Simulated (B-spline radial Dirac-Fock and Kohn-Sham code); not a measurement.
The computed values come from an atomic code on a B-spline grid: Dirac-Fock energy differences between relaxed states, corrected for Breit and QED terms. Free atoms and ions in their tabulated ground configurations, energies from the vacuum level.

Question: Order these levels by binding energy, lowest first.
A. Al⁺ 2p1/2
B. Hg⁶⁺ 5d
C. Zn 3p1/2
D. Lu⁶⁺ 5p
E. Np⁵⁺ 6p3/2
F. Sr⁴⁺ 4p

Answer: F (71.01 eV), E (75.63 eV), A (90.88 eV), B (96.47 eV), C (100.1 eV), D (114.4 eV).
